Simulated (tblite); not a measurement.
Species: C4H12O3Si2.
Atom-mapped SMILES: `[CH3:1][CH2:2][C@@:3]1([O:4][SiH3:5])[CH2:6][O:7][SiH2:8][O:9]1` (hydrogens: H10, H11, H12 on C1; H13, H14 on C2; H15, H16, H17 on Si5; H18, H19 on C6; H20, H21 on Si8)

Computed with GFN2-xTB (tblite), gas phase: L-BFGS steps from a force-field or distance-geometry start until the largest atomic force falls under 0.01 eV/Å.

At the end of the run (lengths in Å): O7–Si8 1.635, C3–C6 1.551, O4–Si5 1.627, Si8–O9 1.641, C6–O7 1.396, C2–H14 1.091, C2–C3 1.533, C3–O4–Si5 126.4°, C3–O9–Si8 112.6°, C6–O7–Si8 112.3°, C3–C6–O7 108.8°, C1–C2–C3–O4 -57°, C2–C3–O4–Si5 -96°, C2–C3–C6–O7 136°, H15–Si5–O4–C3 173°, H13–C2–C1–H10 -64°.

Question: These geometries were met on the way; a selection of coordinates is given. Order them by energy above the end point, lowest first.
A. O7–Si8 1.664, C3–C6 1.530, O4–Si5 1.664, Si8–O9 1.662, C6–O7 1.397, C2–H14 1.096, C2–C3 1.512, C3–O4–Si5 114.3°, C3–O9–Si8 106.8°, C6–O7–Si8 108.1°, C3–C6–O7 110.5°, C1–C2–C3–O4 -59°, C2–C3–O4–Si5 -60°, C2–C3–C6–O7 133°, H15–Si5–O4–C3 116°, H13–C2–C1–H10 -98°
B. O7–Si8 1.716, C3–C6 1.472, O4–Si5 1.696, Si8–O9 1.703, C6–O7 1.346, C2–H14 1.138, C2–C3 1.497, C3–O4–Si5 113.8°, C3–O9–Si8 104.9°, C6–O7–Si8 105.7°, C3–C6–O7 114.7°, C1–C2–C3–O4 -60°, C2–C3–O4–Si5 -60°, C2–C3–C6–O7 135°, H15–Si5–O4–C3 117°, H13–C2–C1–H10 -100°
C. O7–Si8 1.632, C3–C6 1.560, O4–Si5 1.639, Si8–O9 1.643, C6–O7 1.396, C2–H14 1.090, C2–C3 1.538, C3–O4–Si5 123.5°, C3–O9–Si8 110.8°, C6–O7–Si8 110.7°, C3–C6–O7 109.9°, C1–C2–C3–O4 -61°, C2–C3–O4–Si5 -63°, C2–C3–C6–O7 133°, H15–Si5–O4–C3 117°, H13–C2–C1–H10 -94°
D. O7–Si8 1.632, C3–C6 1.552, O4–Si5 1.630, Si8–O9 1.636, C6–O7 1.396, C2–H14 1.084, C2–C3 1.523, C3–O4–Si5 119.3°, C3–O9–Si8 111.3°, C6–O7–Si8 112.4°, C3–C6–O7 108.2°, C1–C2–C3–O4 -61°, C2–C3–O4–Si5 -60°, C2–C3–C6–O7 131°, H15–Si5–O4–C3 114°, H13–C2–C1–H10 -98°
E. O7–Si8 1.638, C3–C6 1.551, O4–Si5 1.627, Si8–O9 1.640, C6–O7 1.395, C2–H14 1.089, C2–C3 1.527, C3–O4–Si5 130.5°, C3–O9–Si8 111.5°, C6–O7–Si8 111.9°, C3–C6–O7 108.7°, C1–C2–C3–O4 -59°, C2–C3–O4–Si5 -70°, C2–C3–C6–O7 138°, H15–Si5–O4–C3 122°, H13–C2–C1–H10 -90°

Answer: E (0.139 eV), C (0.228 eV), D (0.370 eV), A (0.617 eV), B (1.083 eV).

```json
{"step": "24", "E above end (eV)": "0.139", "rms distance from the end, all atoms (Å)": "0.408", "largest force (eV/Å)": "0.162", "rms shift of all bonds from the end (Å)": "0.003"}
{"step": "12", "E above end (eV)": "0.228", "rms distance from the end, all atoms (Å)": "0.480", "largest force (eV/Å)": "0.244", "rms shift of all bonds from the end (Å)": "0.007"}
{"step": "4", "E above end (eV)": "0.370", "rms distance from the end, all atoms (Å)": "0.513", "largest force (eV/Å)": "0.434", "rms shift of all bonds from the end (Å)": "0.009"}
{"step": "1", "E above end (eV)": "0.617", "rms distance from the end, all atoms (Å)": "0.524", "largest force (eV/Å)": "1.242", "rms shift of all bonds from the end (Å)": "0.015"}
{"step": "0", "E above end (eV)": "1.083", "rms distance from the end, all atoms (Å)": "0.528", "largest force (eV/Å)": "3.361", "rms shift of all bonds from the end (Å)": "0.039"}
```

Rows stand in the order of the answer.

Cost: the GFN2-xTB geometry optimisation behind this (21 atoms in its input) took 5.6 s of wall time on one thread of Intel Xeon at 2.5 GHz, with a peak memory of 0.18 GiB. The host was shared, so the time is rough.
